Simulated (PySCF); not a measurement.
C$_{3}$H$_{9}$GeO$_{3}$, charge +1, singlet, geometry from GFN2-xTB (a state made from the parent by changing its charge); DF-SVWN5/6-31G** run with PySCF.

Here is a job for PySCF.
```python
from pyscf import gto, scf, dft

mol = gto.Mole()
mol.atom = '''
    C    -0.743885    2.761604   -0.201252
    O     0.182743    1.682910    0.022059
    Ge    0.004906   -0.001139   -0.028638
    O     1.337343   -0.999235    0.286038
    C     2.737824   -0.717052    0.462411
    O    -1.538904   -0.680313   -0.187474
    C    -1.994868   -2.043486   -0.264592
    H    -0.825147    2.970711   -1.267480
    H    -1.728016    2.555014    0.219122
    H    -0.299125    3.614932    0.313461
    H     2.906817    0.189390    1.043541
    H     3.123003   -1.578721    1.010176
    H     3.230043   -0.641465   -0.506686
    H    -3.040957   -2.000043    0.043103
    H    -1.922729   -2.404153   -1.290193
    H    -1.444757   -2.702504    0.406983
'''
mol.basis = '6-31g**'
mol.charge = 1
mol.spin = 0
mol.verbose = 4
mol.build()

mf = dft.RKS(mol)
mf.xc = 'lda,vwn'
mf = mf.density_fit(auxbasis='def2-universal-jkfit')
mf.kernel()
mf.analyze()
```

What the program printed (banner, timings and long lists left out):

```
PySCF version 2.14.0

[INPUT] verbose = 4
[INPUT] num. atoms = 16
[INPUT] num. electrons = 82
[INPUT] charge = 1
[INPUT] spin (= nelec alpha-beta = 2S) = 0
[INPUT] symmetry False subgroup None
[INPUT] Mole.unit = angstrom
[INPUT] Symbol           X                Y                Z      unit          X                Y                Z       unit  Magmom
[INPUT]  1 C     -0.743885000000   2.761604000000  -0.201252000000 AA   -1.405738918172   5.218675224503  -0.380311162021 Bohr   0.0
[INPUT]  2 O      0.182743000000   1.682910000000   0.022059000000 AA    0.345334221181   3.180238992292   0.041685468582 Bohr   0.0
[INPUT]  3 Ge     0.004906000000  -0.001139000000  -0.028638000000 AA    0.009270996367  -0.002152398056  -0.054117976755 Bohr   0.0
[INPUT]  4 O      1.337343000000  -0.999235000000   0.286038000000 AA    2.527212004604  -1.888280484080   0.540533481218 Bohr   0.0
[INPUT]  5 C      2.737824000000  -0.717052000000   0.462411000000 AA    5.173737537261  -1.355031897072   0.873830146986 Bohr   0.0
[INPUT]  6 O     -1.538904000000  -0.680313000000  -0.187474000000 AA   -2.908107091998  -1.285605248981  -0.354274515477 Bohr   0.0
[INPUT]  7 C     -1.994868000000  -2.043486000000  -0.264592000000 AA   -3.769754174659  -3.861628879383  -0.500006414751 Bohr   0.0
[INPUT]  8 H     -0.825147000000   2.970711000000  -1.267480000000 AA   -1.559301842506   5.613830185233  -2.395190068364 Bohr   0.0
[INPUT]  9 H     -1.728016000000   2.555014000000   0.219122000000 AA   -3.265476978866   4.828276704429   0.414080567867 Bohr   0.0
[INPUT] 10 H     -0.299125000000   3.614932000000   0.313461000000 AA   -0.565264327011   6.831231438926   0.592355440732 Bohr   0.0
[INPUT] 11 H      2.906817000000   0.189390000000   1.043541000000 AA    5.493088024230   0.357895230731   1.972006689755 Bohr   0.0
[INPUT] 12 H      3.123003000000  -1.578721000000   1.010176000000 AA    5.901620356195  -2.983350317099   1.908955977609 Bohr   0.0
[INPUT] 13 H      3.230043000000  -0.641465000000  -0.506686000000 AA    6.103896640569  -1.212193168494  -0.957497771151 Bohr   0.0
[INPUT] 14 H     -3.040957000000  -2.000043000000   0.043103000000 AA   -5.746575886579  -3.779533507353   0.081452865147 Bohr   0.0
[INPUT] 15 H     -1.922729000000  -2.404153000000  -1.290193000000 AA   -3.633431221759  -4.543190731551  -2.438111417831 Bohr   0.0
[INPUT] 16 H     -1.444757000000  -2.702504000000   0.406983000000 AA   -2.730195046548  -5.106992410542   0.769086407354 Bohr   0.0

nuclear repulsion = 608.597669748287
number of shells = 75
number of NR pGTOs = 320
number of NR cGTOs = 161
basis = 6-31g**
ecp = {}

******** <class 'pyscf.df.df_jk.DFRKS'> ********
method = DFRKS
initial guess = minao
damping factor = 0
level_shift factor = 0
DIIS = <class 'pyscf.scf.diis.CDIIS'>
diis_start_cycle = 1
diis_space = 8
diis_damp = 0
SCF conv_tol = 1e-09
SCF conv_tol_grad = None
SCF max_cycles = 50
direct_scf = False
XC library pyscf.dft.libxc version 7.1.2
    S. Lehtola, C. Steigemann, M. J. T. Oliveira, and M. A. L. Marques,  SoftwareX 7, 1–5 (2018)
XC functionals = lda,vwn
    P. A. M. Dirac,  Math. Proc. Cambridge Philos. Soc. 26, 376 (1930)
    F. Bloch,  Z. Phys. 57, 545 (1929)
    S. H. Vosko, L. Wilk, and M. Nusair,  Can. J. Phys. 58, 1200 (1980)
radial grids:
    Treutler-Ahlrichs [JCP 102, 346 (1995); DOI:10.1063/1.469408] (M4) radial grids

becke partition: Becke, JCP 88, 2547 (1988); DOI:10.1063/1.454033
pruning grids: <function nwchem_prune>
grids dens level: 3
symmetrized grids: False
atomic radii adjust function: <function treutler_atomic_radii_adjust>
small_rho_cutoff = 0
Set gradient conv threshold to 3.16228e-05
Initial guess from minao.
tot grids = 193512
init E= -2416.19757793985
  HOMO = -0.364997628844858  LUMO = -0.158573160831651  gap/eV = 5.61710
cycle= 1 E= -2415.65726400417  delta_E= 0.54  |g|= 1.31  |ddm|= 3.94
  HOMO = -0.334959894957293  LUMO = -0.259416817915767  gap/eV = 2.05563
cycle= 2 E= -2414.20613161978  delta_E= 1.45  |g|=    3  |ddm|= 4.13
  HOMO = -0.443622604978942  LUMO = -0.297826459816405  gap/eV = 3.96732
cycle= 3 E= -2415.95986175397  delta_E= -1.75  |g|= 0.201  |ddm|= 3.22
  HOMO = -0.440182241571026  LUMO = -0.30065391832343  gap/eV = 3.79676
cycle= 4 E= -2415.96534940815  delta_E= -0.00549  |g|= 0.133  |ddm|= 0.251
  HOMO = -0.443737481365492  LUMO = -0.30578875249904  gap/eV = 3.75378
cycle= 5 E= -2415.96816286398  delta_E= -0.00281  |g|= 0.0306  |ddm|= 0.0821
  HOMO = -0.442831681012475  LUMO = -0.30310289218212  gap/eV = 3.80221
cycle= 6 E= -2415.96839250855  delta_E= -0.00023  |g|= 0.00521  |ddm|= 0.0417
  HOMO = -0.442935330864261  LUMO = -0.303362607943831  gap/eV = 3.79797
cycle= 7 E= -2415.96839672677  delta_E= -4.22e-06  |g|= 0.00266  |ddm|= 0.00482
  HOMO = -0.443016403477151  LUMO = -0.303400475388274  gap/eV = 3.79914
cycle= 8 E= -2415.96839783265  delta_E= -1.11e-06  |g|= 0.00135  |ddm|= 0.00275
  HOMO = -0.44308452395339  LUMO = -0.303400284029901  gap/eV = 3.80100
cycle= 9 E= -2415.96839822486  delta_E= -3.92e-07  |g|= 0.000165  |ddm|= 0.00121
  HOMO = -0.443069933383596  LUMO = -0.303375026170333  gap/eV = 3.80129
cycle= 10 E= -2415.96839823063  delta_E= -5.77e-09  |g|= 6.17e-05  |ddm|= 0.000293
  HOMO = -0.443073446840404  LUMO = -0.303382743745106  gap/eV = 3.80118
cycle= 11 E= -2415.96839823169  delta_E= -1.05e-09  |g|= 3.65e-06  |ddm|= 9.45e-05
  HOMO = -0.443073151715098  LUMO = -0.303382313432869  gap/eV = 3.80118
cycle= 12 E= -2415.96839823167  delta_E= 1.27e-11  |g|= 1.87e-06  |ddm|= 6.38e-06
  HOMO = -0.443073356682999  LUMO = -0.303382336105999  gap/eV = 3.80119
Extra cycle  E= -2415.96839823168  delta_E= -5e-12  |g|= 5.31e-06  |ddm|= 6.12e-06
converged SCF energy = -2415.96839823168
**** SCF Summaries ****
Total Energy =                       -2415.968398231678748
Nuclear Repulsion Energy =             608.597669748286648
One-electron Energy =                -4558.925582689925250
Two-electron Energy =                 1534.359514709959967
Two-electron Coulomb Energy =         1652.574260249911276
DFT Exchange-Correlation Energy =     -118.214745539951224
HOMO-LUMO gap [eV] =                     3.801186284448501
**** MO energy ****
MO #1   energy= -396.564096025223  occ= 2
MO #2   energy= -49.3680027753444  occ= 2
MO #3   energy= -44.0438701662592  occ= 2
MO #4   energy= -44.0402492767463  occ= 2
MO #5   energy= -44.0402480326437  occ= 2
MO #6   energy= -18.8471380492092  occ= 2
MO #7   energy= -18.8471349541267  occ= 2
MO #8   energy= -18.8470960658614  occ= 2
MO #9   energy= -9.99007144305079  occ= 2
MO #10  energy= -9.99004457038829  occ= 2
MO #11  energy= -9.99003471463609  occ= 2
MO #12  energy= -6.23080394552833  occ= 2
MO #13  energy= -4.46828167443206  occ= 2
MO #14  energy= -4.46204228209679  occ= 2
MO #15  energy= -4.46203836965907  occ= 2
MO #16  energy= -1.37796260856208  occ= 2
MO #17  energy= -1.37655939215287  occ= 2
MO #18  energy= -1.37653949962381  occ= 2
MO #19  energy= -1.36902952363081  occ= 2
MO #20  energy= -1.36902810360578  occ= 2
MO #21  energy= -1.13643761040156  occ= 2
MO #22  energy= -1.11090962391829  occ= 2
MO #23  energy= -1.11086848067585  occ= 2
MO #24  energy= -0.83144395460028  occ= 2
MO #25  energy= -0.79444217736072  occ= 2
MO #26  energy= -0.794407356338845 occ= 2
MO #27  energy= -0.682501787907245 occ= 2
MO #28  energy= -0.633763254660112 occ= 2
MO #29  energy= -0.633733191984569 occ= 2
MO #30  energy= -0.590048032226515 occ= 2
MO #31  energy= -0.576224624763497 occ= 2
MO #32  energy= -0.576201382949347 occ= 2
MO #33  energy= -0.57384631941801  occ= 2
MO #34  energy= -0.573817885757918 occ= 2
MO #35  energy= -0.56490710871573  occ= 2
MO #36  energy= -0.480583598530405 occ= 2
MO #37  energy= -0.476005360546458 occ= 2
MO #38  energy= -0.460813508978246 occ= 2
MO #39  energy= -0.460777923764707 occ= 2
MO #40  energy= -0.443095522490898 occ= 2
MO #41  energy= -0.443073356682999 occ= 2
MO #42  energy= -0.303382336105999 occ= 0
MO #43  energy= -0.254053216537555 occ= 0
MO #44  energy= -0.147137867281936 occ= 0
MO #45  energy= -0.147065290178934 occ= 0
MO #46  energy= -0.0852333895840967 occ= 0
MO #47  energy= -0.0655431772278571 occ= 0
MO #48  energy= -0.0654992501434721 occ= 0
MO #49  energy= -0.059721896644727 occ= 0
 ** Mulliken pop on meta-lowdin orthogonal AOs  **
 ** Mulliken pop  **
 ** Mulliken atomic charges  **
charge of    0C =     -0.15984
charge of    1O =     -0.43034
charge of    2Ge =      1.29866
charge of    3O =     -0.43029
charge of    4C =     -0.15985
charge of    5O =     -0.43031
charge of    6C =     -0.15982
charge of    7H =      0.16040
charge of    8H =      0.15307
charge of    9H =      0.17710
charge of   10H =      0.15311
charge of   11H =      0.17715
charge of   12H =      0.16032
charge of   13H =      0.17705
charge of   14H =      0.16056
charge of   15H =      0.15303

WARN: System has nonzero charge 1; the dipole moment is origin-dependent.
Location of origin: [0. 0. 0.]

Dipole moment(X, Y, Z, Debye):  0.03898, -0.00824, -0.25605
```
